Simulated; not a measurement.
**Cd$_{2}$BiF$_{4}$: molecular dynamics**

The input file (plane waves):

```yaml
crystal:
  lattice:
    - [-2.952213, 5.893475, 2.988334]
    - [2.955774, 0.002334, 2.987227]
    - [2.961567, 2.953144, -0.003459]
  atoms:
    - { symbol: Cd, position: [0.007058, 0.976765, 0.035394] }
    - { symbol: Cd, position: [0.500187, 0.503044, 0.964277] }
    - { symbol: F, position: [0.142391, 0.404567, 0.188413] }
    - { symbol: F, position: [0.630131, 0.878803, 0.200173] }
    - { symbol: F, position: [0.378579, 0.124712, 0.833854] }
    - { symbol: F, position: [0.845926, 0.625383, 0.795317] }
    - { symbol: Bi, position: [0.74648, 0.193333, 0.439655] }
kpoints:
  mp_grid: { grid: [2, 4, 4] }
magnetization:
  spin_polarized: false
scf:
  occupations: { method: fermi_dirac, width: 0.05 }
hamiltonian:
  pseudopotentials: { kind: paw }
  xc: r2scan
basis:
  ecutwfc: 420
md:
  timestep: 1.0
  n_steps: 40
  ensemble: nvt_langevin
  temperature: 600.0
  initial_velocities: maxwell_boltzmann
  seed: 245438
```

The command:

```bash
dft run input.yaml --threads 2 --pin off --max-ram 2560MiB --backend cpu --events-out ev --progress --plain --runs-dir out
```

The trajectory:

| t (fs) | ΔF (eV) | E_kin (eV) | T (K) | SCF |
| --- | --- | --- | --- | --- |
| 0.0 | 0.000 | 0.465 | 514 | 10 |
| 2.0 | -0.027 | 0.502 | 554 | 7 |
| 4.0 | -0.080 | 0.578 | 639 | 8 |
| 6.0 | -0.159 | 0.650 | 719 | 5 |
| 8.0 | -0.246 | 0.644 | 711 | 4 |
| 10.0 | -0.343 | 0.759 | 838 | 8 |
| 12.0 | -0.454 | 0.859 | 950 | 6 |
| 14.0 | -0.577 | 0.882 | 974 | 6 |
| 16.0 | -0.702 | 0.971 | 1074 | 5 |
| 18.0 | -0.831 | 1.080 | 1194 | 6 |
| 20.0 | -0.964 | 1.231 | 1361 | 9 |
| 22.0 | -1.103 | 1.468 | 1622 | 5 |
| 24.0 | -1.243 | 1.689 | 1867 | 6 |
| 26.0 | -1.378 | 1.753 | 1937 | 5 |
| 28.0 | -1.506 | 1.993 | 2203 | 6 |
| 30.0 | -1.625 | 2.058 | 2274 | 8 |
| 32.0 | -1.726 | 2.071 | 2289 | 5 |
| 34.0 | -1.808 | 2.205 | 2437 | 5 |
| 36.0 | -1.871 | 2.301 | 2543 | 5 |
| 38.0 | -1.911 | 2.301 | 2543 | 5 |
| 40.0 | -1.927 | 2.306 | 2548 | 8 |

Langevin friction is the default, 0.01/fs; the temperature counts all 3N degrees of freedom, so it starts below the typed value.

Starting velocities (Å/ps):

```xyz
7
Lattice="-2.952 5.893 2.988 2.956 0.002 2.987 2.962 2.953 -0.003" Properties=species:S:1:pos:R:3:velocities:R:3 pbc="T T T" t=0
Cd    2.971    0.148    2.939    0.423   -0.896    0.475
Cd    2.866    5.797    2.994   -2.014   -1.347   -4.845
F     1.333    1.397    1.633    2.960    1.458   -1.459
F     1.330    4.307    4.508   -4.678   -0.575   -2.555
F     1.720    4.694    1.501    3.626    1.507   -5.230
F     1.707    7.336    4.393    8.556    1.963    7.239
Bi   -0.330    5.698    2.807   -0.095    0.811    2.533
```

Frame at 4.0 fs, forces in eV/Å:

```xyz
7
Lattice="-2.952 5.893 2.988 2.956 0.002 2.987 2.962 2.953 -0.003" Properties=species:S:1:pos:R:3:forces:R:3 pbc="T T T" t=4.0
Cd    2.972    0.143    2.942   -2.908    1.525    1.177
Cd    2.859    5.791    2.974    1.631   -1.757   -1.680
F     1.343    1.407    1.628    0.372    0.341    0.483
F     1.315    4.302    4.492    0.485   -0.833   -1.153
F     1.735    4.692    1.477   -0.308   -0.846   -0.653
F     1.727    7.348    4.423   -1.271    0.531    0.559
Bi   -0.330    5.704    2.819    1.998    1.038    1.267
```

Frame at 7.0 fs, forces in eV/Å:

```xyz
7
Lattice="-2.952 5.893 2.988 2.956 0.002 2.987 2.962 2.953 -0.003" Properties=species:S:1:pos:R:3:forces:R:3 pbc="T T T" t=7.0
Cd    2.969    0.140    2.947   -2.857    1.501    1.186
Cd    2.853    5.785    2.958    1.564   -1.645   -1.524
F     1.351    1.423    1.628    0.368    0.334    0.454
F     1.305    4.295    4.474    0.523   -0.770   -1.109
F     1.741    4.684    1.457   -0.328   -0.853   -0.644
F     1.728    7.362    4.452   -1.229    0.544    0.515
Bi   -0.331    5.710    2.828    1.960    0.889    1.123
```

Frame at 11.0 fs, forces in eV/Å:

```xyz
7
Lattice="-2.952 5.893 2.988 2.956 0.002 2.987 2.962 2.953 -0.003" Properties=species:S:1:pos:R:3:forces:R:3 pbc="T T T" t=11.0
Cd    2.963    0.138    2.956   -2.763    1.458    1.188
Cd    2.848    5.776    2.936    1.475   -1.492   -1.324
F     1.366    1.450    1.639    0.344    0.315    0.391
F     1.298    4.285    4.448    0.542   -0.695   -1.051
F     1.747    4.670    1.431   -0.333   -0.855   -0.613
F     1.720    7.379    4.485   -1.135    0.547    0.472
Bi   -0.331    5.718    2.841    1.870    0.721    0.938
```

Frame at 15.0 fs, forces in eV/Å:

```xyz
7
Lattice="-2.952 5.893 2.988 2.956 0.002 2.987 2.962 2.953 -0.003" Properties=species:S:1:pos:R:3:forces:R:3 pbc="T T T" t=15.0
Cd    2.950    0.138    2.965   -2.590    1.380    1.180
Cd    2.845    5.764    2.914    1.363   -1.338   -1.149
F     1.387    1.478    1.651    0.283    0.296    0.306
F     1.298    4.270    4.421    0.522   -0.613   -0.984
F     1.743    4.648    1.406   -0.294   -0.843   -0.547
F     1.700    7.395    4.525   -1.003    0.583    0.413
Bi   -0.330    5.725    2.856    1.718    0.533    0.780
```

Frame at 18.0 fs, forces in eV/Å:

```xyz
7
Lattice="-2.952 5.893 2.988 2.956 0.002 2.987 2.962 2.953 -0.003" Properties=species:S:1:pos:R:3:forces:R:3 pbc="T T T" t=18.0
Cd    2.939    0.139    2.970   -2.443    1.306    1.170
Cd    2.845    5.758    2.897    1.270   -1.245   -1.048
F     1.407    1.502    1.662    0.226    0.275    0.224
F     1.302    4.253    4.392    0.490   -0.535   -0.927
F     1.740    4.629    1.386   -0.254   -0.821   -0.465
F     1.677    7.403    4.555   -0.869    0.621    0.369
Bi   -0.330    5.731    2.868    1.580    0.398    0.676
```

Frame at 22.0 fs, forces in eV/Å:

```xyz
7
Lattice="-2.952 5.893 2.988 2.956 0.002 2.987 2.962 2.953 -0.003" Properties=species:S:1:pos:R:3:forces:R:3 pbc="T T T" t=22.0
Cd    2.921    0.142    2.977   -2.195    1.177    1.125
Cd    2.848    5.751    2.875    1.109   -1.134   -0.938
F     1.431    1.528    1.686    0.150    0.235    0.068
F     1.305    4.225    4.348    0.433   -0.440   -0.852
F     1.739    4.597    1.354   -0.212   -0.750   -0.295
F     1.633    7.422    4.595   -0.664    0.662    0.366
Bi   -0.327    5.740    2.884    1.380    0.251    0.527
```

Frame at 25.0 fs, forces in eV/Å:

```xyz
7
Lattice="-2.952 5.893 2.988 2.956 0.002 2.987 2.962 2.953 -0.003" Properties=species:S:1:pos:R:3:forces:R:3 pbc="T T T" t=25.0
Cd    2.904    0.149    2.983   -1.953    1.027    1.055
Cd    2.849    5.745    2.858    0.962   -1.043   -0.858
F     1.450    1.543    1.711    0.084    0.203   -0.094
F     1.307    4.199    4.307    0.383   -0.407   -0.810
F     1.743    4.568    1.329   -0.216   -0.660   -0.122
F     1.591    7.441    4.625   -0.492    0.708    0.406
Bi   -0.324    5.749    2.897    1.233    0.173    0.424
```

Frame at 29.0 fs, forces in eV/Å:

```xyz
7
Lattice="-2.952 5.893 2.988 2.956 0.002 2.987 2.962 2.953 -0.003" Properties=species:S:1:pos:R:3:forces:R:3 pbc="T T T" t=29.0
Cd    2.880    0.161    2.991   -1.571    0.724    0.900
Cd    2.855    5.738    2.835    0.730   -0.939   -0.762
F     1.478    1.563    1.736   -0.043    0.177   -0.333
F     1.306    4.164    4.243    0.319   -0.431   -0.775
F     1.745    4.520    1.293   -0.260   -0.451    0.199
F     1.532    7.468    4.666   -0.272    0.802    0.478
Bi   -0.318    5.763    2.913    1.097    0.118    0.293
```

Frame at 33.0 fs, forces in eV/Å:

```xyz
7
Lattice="-2.952 5.893 2.988 2.956 0.002 2.987 2.962 2.953 -0.003" Properties=species:S:1:pos:R:3:forces:R:3 pbc="T T T" t=33.0
Cd    2.855    0.174    3.002   -1.068    0.292    0.643
Cd    2.860    5.730    2.809    0.525   -0.867   -0.679
F     1.507    1.581    1.752   -0.189    0.187   -0.564
F     1.310    4.129    4.173    0.271   -0.432   -0.694
F     1.745    4.466    1.249   -0.405   -0.096    0.656
F     1.480    7.491    4.713   -0.087    0.849    0.479
Bi   -0.309    5.777    2.928    0.954    0.067    0.160
```

Frame at 36.0 fs, forces in eV/Å:

```xyz
7
Lattice="-2.952 5.893 2.988 2.956 0.002 2.987 2.962 2.953 -0.003" Properties=species:S:1:pos:R:3:forces:R:3 pbc="T T T" t=36.0
Cd    2.834    0.186    3.011   -0.597   -0.140    0.358
Cd    2.864    5.723    2.789    0.394   -0.823   -0.624
F     1.529    1.594    1.758   -0.314    0.218   -0.722
F     1.317    4.093    4.118    0.245   -0.356   -0.591
F     1.742    4.429    1.218   -0.609    0.245    1.075
F     1.437    7.511    4.746    0.051    0.835    0.451
Bi   -0.300    5.788    2.938    0.830    0.021    0.054
```

Frame at 40.0 fs, forces in eV/Å:

```xyz
7
Lattice="-2.952 5.893 2.988 2.956 0.002 2.987 2.962 2.953 -0.003" Properties=species:S:1:pos:R:3:forces:R:3 pbc="T T T" t=40.0
Cd    2.807    0.200    3.021    0.103   -0.811   -0.100
Cd    2.873    5.713    2.761    0.219   -0.763   -0.558
F     1.556    1.606    1.764   -0.486    0.276   -0.916
F     1.330    4.051    4.037    0.248   -0.221   -0.414
F     1.730    4.384    1.185   -0.997    0.787    1.687
F     1.375    7.542    4.792    0.231    0.759    0.390
Bi   -0.291    5.802    2.954    0.682   -0.027   -0.090
```

Over 40 fs the atoms moved 0.38 Å in the root mean square, F6 the most (0.56 Å); the mean temperature of the second half was 2159 K. The start isn't relaxed, so free energy turns into heat.

Caveats: no moments, though an odd count or open d shells may carry them; the cutoff lies below the datasets' advice; the k mesh is coarse if the cell is a metal; a short run, far from equilibrium.

Time: 190 s of wall time on 2 CPU thread(s) of a shared host, from atoms.
